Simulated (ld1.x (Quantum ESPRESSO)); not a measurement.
mendelevium (Md): TM pseudisation with revPBE, fully relativistic reference atom.

The input file (ld1.x (Quantum ESPRESSO) 7.5):

```
&input
   title='Md', zed=101., rel=2, dft='REVPBE', iswitch=3,
   config='[Rn] 5f12 6d0 7s0 7p0', rel_dist='average',
   nld=7, rlderiv=2.70, eminld=-9.0, emaxld=5.0, deld=0.04
 /
 &inputp
   pseudotype=2, tm=.true., lloc=2,
   nlcc=.true., rcore=0.65,
   file_pseudopw='Md.UPF', file_wfcaegen='ae.wfc', file_wfcncgen='nc.wfc', file_beta='beta', file_chi='chi'
 /
4
6S  1  0   2.00   0.00  1.90  1.90  0.0
6P  2  1   6.00   0.00  2.50  2.50  0.0
5F  4  3  12.00   0.00  1.15  1.15  0.0
6D  3  2   0.00   0.00  2.00  2.00  0.0
 &test
   configts(1)='5f12 6s2 6p6 6d0 7s0 7p0'
 /
```

Command:

```bash
ld1.x < Md.in > Md.out
```

The program printed (shortened: banner, matrices, multipoles, cross overlaps and the repeated all-electron block are left out):

```
Program LD1 v.7.5
     --------------------------- All-electron run ----------------------------

     Md
     dirac relativistic calculation

     atomic number is101.00
     dft =REVPBE   lsd =0 sic =0 latt =0  beta=0.20 tr2=1.0E-14
     Exchange-correlation= REVPBE
                           (   1   4   4   4   0   0   0)
     mesh =1299 r(mesh) = 100.47204 a.u. xmin = -7.00 dx = 0.01250
     1 Ry =  13.60569312 eV, c = 137.03599908

     n l j   nl                  e(Ry)          e(Ha)          e(eV)
     Spin orbit split results
     1 0 0.5 1S 1( 2.00)    -10751.1089     -5375.5545   -146276.2888
     2 0 0.5 2S 1( 2.00)     -2084.5228     -1042.2614    -28361.3777
     2 1 0.5 2P 1( 2.00)     -2014.3199     -1007.1599    -27406.2184
     2 1 1.5 2P 1( 4.00)     -1560.8432      -780.4216    -21236.3531
     3 0 0.5 3S 1( 2.00)      -542.7625      -271.3812     -7384.6596
     3 1 0.5 3P 1( 2.00)      -511.1748      -255.5874     -6954.8868
     3 1 1.5 3P 1( 4.00)      -404.1270      -202.0635     -5498.4278
     4 0 0.5 4S 1( 2.00)      -147.0072       -73.5036     -2000.1342
     4 1 0.5 4P 1( 2.00)      -132.4565       -66.2283     -1802.1628
     4 1 1.5 4P 1( 4.00)      -103.2651       -51.6325     -1404.9927
     3 2 1.5 3D 1( 4.00)      -356.6717      -178.3358     -4852.7654
     3 2 2.5 3D 1( 6.00)      -336.3179      -168.1590     -4575.8386
     5 0 0.5 5S 1( 2.00)       -35.5734       -17.7867      -484.0004
     5 1 0.5 5P 1( 2.00)       -29.5634       -14.7817      -402.2312
     5 1 1.5 5P 1( 4.00)       -21.9403       -10.9701      -298.5129
     4 2 1.5 4D 1( 4.00)       -80.9506       -40.4753     -1101.3885
     4 2 2.5 4D 1( 6.00)       -75.8114       -37.9057     -1031.4669
     6 0 0.5 6S 1( 2.00)        -6.7136        -3.3568       -91.3437
     5 2 1.5 5D 1( 4.00)       -13.3055        -6.6527      -181.0301
     5 2 2.5 5D 1( 6.00)       -12.1826        -6.0913      -165.7526
     4 3 2.5 4F 1( 6.00)       -46.4079       -23.2039      -631.4110
     4 3 3.5 4F 1( 8.00)       -44.9717       -22.4858      -611.8711
     6 1 0.5 6P 1( 2.00)        -4.8981        -2.4491       -66.6427
     6 1 1.5 6P 1( 4.00)        -3.6711        -1.8355       -49.9477
     5 3 2.5 5F 1( 5.14)        -2.6921        -1.3461       -36.6282
     5 3 3.5 5F 1( 6.86)        -2.5253        -1.2627       -34.3590
     6 2 1.5 6D 1( 0.00)        -1.7745        -0.8872       -24.1430
     6 2 2.5 6D 1( 0.00)        -1.6888        -0.8444       -22.9769
     7 0 0.5 7S 1( 0.00)        -1.8231        -0.9116       -24.8046
     7 1 0.5 7P 1( 0.00)        -1.4234        -0.7117       -19.3658
     7 1 1.5 7P 1( 0.00)        -1.2337        -0.6168       -16.7851
     Averaged results
     1 0     1S 1( 2.00)    -10751.1089     -5375.5545   -146276.2888
     2 0     2S 1( 2.00)     -2084.5228     -1042.2614    -28361.3777
     2 1     2P 1( 6.00)     -1712.0021      -856.0010    -23292.9748
     3 0     3S 1( 2.00)      -542.7625      -271.3812     -7384.6596
     3 1     3P 1( 6.00)      -439.8096      -219.9048     -5983.9141
     4 0     4S 1( 2.00)      -147.0072       -73.5036     -2000.1342
     4 1     4P 1( 6.00)      -112.9955       -56.4978     -1537.3827
     3 2     3D 1(10.00)      -344.4594      -172.2297     -4686.6093
     5 0     5S 1( 2.00)       -35.5734       -17.7867      -484.0004
     5 1     5P 1( 6.00)       -24.4813       -12.2407      -333.0857
     4 2     4D 1(10.00)       -77.8671       -38.9335     -1059.4355
     6 0     6S 1( 2.00)        -6.7136        -3.3568       -91.3437
     5 2     5D 1(10.00)       -12.6317        -6.3159      -171.8636
     4 3     4F 1(14.00)       -45.5872       -22.7936      -620.2453
     6 1     6P 1( 6.00)        -4.0801        -2.0401       -55.5127
     5 3     5F 1(12.00)        -2.5968        -1.2984       -35.3315
     6 2     6D 1( 0.00)        -1.7231        -0.8615       -23.4433
     7 0     7S 1( 0.00)        -1.8231        -0.9116       -24.8046
     7 1     7P 1( 0.00)        -1.2969        -0.6485       -17.6453

     final scf error:  6.6E-15 reached in  29 iterations

     Etot =  -71714.049445 Ry,  -35857.024722 Ha, -975719.349349 eV

     Ekin =   93775.288138 Ry,   46887.644069 Ha, 1275877.792921 eV
     Encl = -190495.852722 Ry,  -95247.926361 Ha,-2591828.113338 eV
     Eh   =   26151.637970 Ry,   13075.818985 Ha,  355811.160886 eV
     Exc  =   -1145.122830 Ry,    -572.561415 Ha,  -15580.189818 eV

     normalization and overlap integrals

     s(1S/1S) =  1.000000  <r> =   0.0118  <r2> =    0.0002  r(max) =   0.0067
     s(2S/2S) =  1.000000  <r> =   0.0485  <r2> =    0.0029  r(max) =   0.0417
     s(2P/2P) =  1.000000  <r> =   0.0387  <r2> =    0.0019  r(max) =   0.0297
     s(2P/2P) =  1.000000  <r> =   0.0503  <r2> =    0.0031  r(max) =   0.0392
     s(3S/3S) =  1.000000  <r> =   0.1271  <r2> =    0.0187  r(max) =   0.1191
     s(3P/3P) =  1.000000  <r> =   0.1188  <r2> =    0.0166  r(max) =   0.1091
     s(3P/3P) =  1.000000  <r> =   0.1395  <r2> =    0.0226  r(max) =   0.1284
     s(4S/4S) =  1.000000  <r> =   0.2741  <r2> =    0.0850  r(max) =   0.2618
     s(4P/4P) =  1.000000  <r> =   0.2712  <r2> =    0.0839  r(max) =   0.2586
     s(4P/4P) =  1.000000  <r> =   0.3103  <r2> =    0.1094  r(max) =   0.2967
     s(3D/3D) =  1.000000  <r> =   0.1196  <r2> =    0.0168  r(max) =   0.0988
     s(3D/3D) =  1.000000  <r> =   0.1255  <r2> =    0.0184  r(max) =   0.1038
     s(5S/5S) =  1.000000  <r> =   0.5559  <r2> =    0.3457  r(max) =   0.5339
     s(5P/5P) =  1.000000  <r> =   0.5724  <r2> =    0.3682  r(max) =   0.5474
     s(5P/5P) =  1.000000  <r> =   0.6543  <r2> =    0.4807  r(max) =   0.6203
     s(4D/4D) =  1.000000  <r> =   0.3037  <r2> =    0.1062  r(max) =   0.2822
     s(4D/4D) =  1.000000  <r> =   0.3148  <r2> =    0.1139  r(max) =   0.2930
     s(6S/6S) =  1.000000  <r> =   1.2163  <r2> =    1.6525  r(max) =   1.1161
     s(5D/5D) =  1.000000  <r> =   0.7131  <r2> =    0.5776  r(max) =   0.6521
     s(5D/5D) =  1.000000  <r> =   0.7408  <r2> =    0.6234  r(max) =   0.6770
     s(4F/4F) =  1.000000  <r> =   0.2971  <r2> =    0.1025  r(max) =   0.2429
     s(4F/4F) =  1.000000  <r> =   0.3024  <r2> =    0.1060  r(max) =   0.2490
     s(6P/6P) =  1.000000  <r> =   1.3451  <r2> =    2.0320  r(max) =   1.2031
     s(6P/6P) =  1.000000  <r> =   1.5976  <r2> =    2.8666  r(max) =   1.4154
     s(5F/5F) =  1.000000  <r> =   1.0197  <r2> =    1.2559  r(max) =   0.7964
     s(5F/5F) =  1.000000  <r> =   1.0514  <r2> =    1.3401  r(max) =   0.8064
     s(6D/6D) =  1.000000  <r> =   2.2431  <r2> =    5.7474  r(max) =   1.8634
     s(6D/6D) =  1.000000  <r> =   2.3506  <r2> =    6.3005  r(max) =   1.9589
     s(7S/7S) =  1.000000  <r> =   2.9128  <r2> =    9.4090  r(max) =   2.6775
     s(7P/7P) =  1.000000  <r> =   3.3545  <r2> =   12.4819  r(max) =   3.0722
     s(7P/7P) =  1.000000  <r> =   3.7891  <r2> =   15.9216  r(max) =   3.5250

     ------------------------ End of All-electron run ------------------------

     --------------------- Generating NC pseudopotential ---------------------

      Generating local pot.: lloc=2, j= 1.50, matching radius rcloc =   2.0000

      Generating local pot.: lloc=2, j= 2.50, matching radius rcloc =   2.0000

      Computing core charge for nlcc:

       r > 0.65 : true rho core
       r < 0.65 : rho core = a sin(br)/r    a=  83.67  b=   3.60

      Integrated core pseudo-charge :  24.90

     Fully relativistic calculation: |psi|^2

     Wfc 6S LC norm =  0.99956782 SC norm =  0.00043215 missing  0.00000003

     Wfc 6P LC norm =  0.99965037 SC norm =  0.00034957 missing  0.00000006

     Wfc 6P LC norm =  0.99975488 SC norm =  0.00024450 missing  0.00000062

     Wfc 5F LC norm =  0.99942167 SC norm =  0.00057832 missing  0.00000001

     Wfc 5F LC norm =  0.99945084 SC norm =  0.00054894 missing  0.00000022

      Wfc   6S  rcut= 1.887  Using Troullier-Martins method

      Wfc   6P  rcut= 2.484  Using Troullier-Martins method

      Wfc   6P  rcut= 2.484  Using Troullier-Martins method

      Wfc   5F  rcut= 1.144  Using Troullier-Martins method

      Wfc   5F  rcut= 1.144  Using Troullier-Martins method

     ------------------- End of pseudopotential generation -------------------

     Computing logarithmic derivative in   2.69433
     Computing logarithmic derivative in   2.69433
     Computing the partial wave expansion
     R is outside the sphere for l=    0 j= 0.50
     R is outside the sphere for l=    1 j= 0.50
     R is outside the sphere for l=    1 j= 1.50
       no projector for channel:   2
       no projector for channel:   2
     R is outside the sphere for l=    3 j= 2.50
     R is outside the sphere for l=    3 j= 3.50

     ---------------------- Testing the pseudopotential ----------------------

     Md
     dirac relativistic calculation

     atomic number is101.00   valence charge is 23.00
     dft =REVPBE   lsd =0 sic =0 latt =0  beta=0.20 tr2=1.0E-14
     mesh =1299 r(mesh) = 100.47204 xmin = -7.00 dx = 0.01250

     n l  j  nl             e AE (Ry)       e PS (Ry)    De AE-PS (Ry)
     4 3 2.5 5F   1( 5.14)       -2.69212       -2.69194       -0.00018
     4 3 3.5 5F   1( 6.86)       -2.52534       -2.52540        0.00006
     1 0 0.5 6S   1( 2.00)       -6.71364       -6.71363       -0.00000
     2 1 0.5 6P   1( 2.00)       -4.89814       -4.89814       -0.00000
     2 1 1.5 6P   1( 4.00)       -3.67109       -3.67109        0.00000
     3 2 1.5 6D   1( 0.00)       -1.77448       -1.72103       -0.05345  !
     3 2 2.5 6D   1( 0.00)       -1.68877       -1.72103        0.03226  !
     2 0 0.5 7S   1( 0.00)       -1.82311       -1.90172        0.07861  !
     3 1 0.5 7P   1( 0.00)       -1.42336       -1.43450        0.01114  !
     3 1 1.5 7P   1( 0.00)       -1.23368       -1.24942        0.01574  !

     eps = 4.0E-16  iter = 10

     Etot =  -71714.049445 Ry,  -35857.024722 Ha, -975719.349349 eV
     Etotps =  -446.040913 Ry,    -223.020456 Ha,   -6068.695782 eV

     Ekin =     262.399719 Ry,     131.199859 Ha,    3570.130046 eV
     Encl =    -676.051968 Ry,    -338.025984 Ha,   -9198.155610 eV
     Ehrt =     303.260466 Ry,     151.630233 Ha,    4126.068834 eV
     Ecxc =    -125.311964 Ry,     -62.655982 Ha,   -1704.956126 eV
     (Ecc =     -79.592167 Ry,     -39.796083 Ha,   -1082.906594 eV)
     Epseu=    -210.337165 Ry,    -105.168583 Ha,   -2861.782926 eV

     ---------------------- End of pseudopotential test ----------------------
```

Generation and configuration tests took about 2.7 s on one core of a shared server CPU.
